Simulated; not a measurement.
Dispersion coefficients C6 (hartree bohr^6) between ground-configuration atoms and ions, from the Casimir-Polder integral (3/pi) of alpha_A(iw) alpha_B(iw). Calculated with a radial shooting solver on a logarithmic mesh with Libxc functionals: scalar-relativistic Kohn-Sham, LDA (Slater exchange, Perdew-Wang correlation), spin-polarised, spherical densities, finite nucleus; open shells are filled with parallel spins first (spin-orbit coupling, left out, can overturn this in heavy ions); Fermi nuclear charge, rms radius of each element as measured or else 0.836 A^(1/3) + 0.57 fm. Response by self-consistent Sternheimer equations with the Hartree and adiabatic LDA kernel, the relativistic mass of each level held fixed and spin-orbit coupling left out. For heavy and open-shell atoms this level of theory can miss by tens of per cent.

C6       Md    Cf+     Li   Ca3+
Md     1417
Cf+   774.4  438.5
Li     1156  585.7   1142
Ca3+  70.29  45.35  39.57  6.827

Static polarisabilities (bohr^3): Md ([Rn] 5f13 7s2) 105.2, Cf+ ([Rn] 5f10 7s1) 49.11, Li ([He] 2s1) 143.6, Ca3+ ([Ne] 3s2 3p5) 2.537. The combination rule 2 Ca Cb / ((alpha_b/alpha_a) Ca + (alpha_a/alpha_b) Cb) gives 38.34 for Ca3+-Li, against 39.57 from the integral.

Cost: 4 timed runs behind this took 0.26 to 10 s of wall time each, on one thread (processor not recorded).
